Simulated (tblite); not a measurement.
Species: C5H14OSi2.
Bonds: C1–O2, O2–C3, C3–Si4, Si4–Si5, Si5–C6, C6–C7, C7–C8, C6–C8. Hydrogens: H9, H10, H11 on C1; H12, H13 on C3; H14, H15 on Si4; H16, H17 on Si5; H18 on C6; H19, H20 on C7; H21, H22 on C8.

Computed geometry: GFN2-xTB, gas phase.

Task: What internal coordinates does the optimisation give?

Result: 
```
            bond  length (Å)   order
           C1–O2       1.401  single
           O2–C3       1.416  single
          C3–Si4       1.911  single
         Si4–Si5       2.314  single
          Si5–C6       1.890  single
    C6–C7, C6–C8       1.503  single
           C7–C8       1.492  single
   C1–H9, C1–H11       1.093  single
          C1–H10       1.098  single
  C3–H12, C3–H13       1.099  single
Si4–H14, Si4–H15       1.471  single
Si5–H16, Si5–H17       1.472  single
          C6–H18       1.085  single
  C7–H19, C8–H22       1.081  single
  C7–H20, C8–H21       1.080  single
```

Bonds in one row agree within 0.01 Å and their mean is given. Orders are formal, as drawn. A selection of angles:
```
      angle  degrees
   O2–C1–H9    107.1
  O2–C1–H10    111.2
  H9–C1–H10    109.5
 H10–C1–H11    108.5
   C1–O2–C3    113.7
  O2–C3–Si4    104.1
  O2–C3–H12    110.1
 Si4–C3–H12    113.3
 H12–C3–H13    106.8
 C3–Si4–Si5    106.7
 C3–Si4–H14    106.9
 C3–Si4–H15    106.0
Si5–Si4–H14    114.5
Si5–Si4–H15    117.0
H14–Si4–H15    105.1
 Si4–Si5–C6    109.9
Si4–Si5–H16    114.3
Si4–Si5–H17    112.1
 C6–Si5–H16    107.5
H16–Si5–H17    106.1
  Si5–C6–C7    120.9
  Si5–C6–C8    119.5
 Si5–C6–H18    115.6
   C7–C6–C8     59.5
  C7–C6–H18    114.9
   C6–C7–C8     60.2
  C6–C7–H19    118.5
  C6–C7–H20    118.3
  C8–C7–H19    118.5
  C8–C7–H20    118.2
 H19–C7–H20    113.4
  C7–C8–H22    118.5
  C6–C8–H22    118.6
```

Torsions: C1–O2–C3–Si4 179° (antiperiplanar); O2–C3–Si4–Si5 42° (synclinal); C3–Si4–Si5–C6 55° (synclinal); Si4–Si5–C6–C7 -152° (antiperiplanar); Si5–C6–C7–C8 108° (anticlinal); Si5–C6–C8–C7 -111° (anticlinal). The mirror-image conformer, all signs reversed, is as good.

Si5 (SiH2 silicon) is distorted tetrahedral (angles from 106.1° to 114.3°). The 3-membered ring C6–C7–C8 has internal angles of 59.5° to 60.2°. Si4 (SiH2 silicon) is distorted tetrahedral (angles from 105.1° to 117.0°). O2 (ether oxygen) is bent (angle 113.7°). Of the pairs four or more bonds apart, H11···H12 is among the closest relative to their van der Waals radii: 2.43 Å, 101 % of the sum of Bondi's values. The C–Si distances run from 1.890 Å (Si5–C6, drawn single) to 1.911 Å (C3–Si4, drawn single), a spread of 0.021 Å.

Point group: C1 (no symmetry element, even within 0.4 Å). Its GFN2-xTB frequencies are all real (lowest 27 cm⁻¹). One conformer, not necessarily the lowest.

Hardware: one thread, Arm Neoverse N1 (aarch64) (shared host). Cost: 1.7 s wall. This is the geometry optimisation.
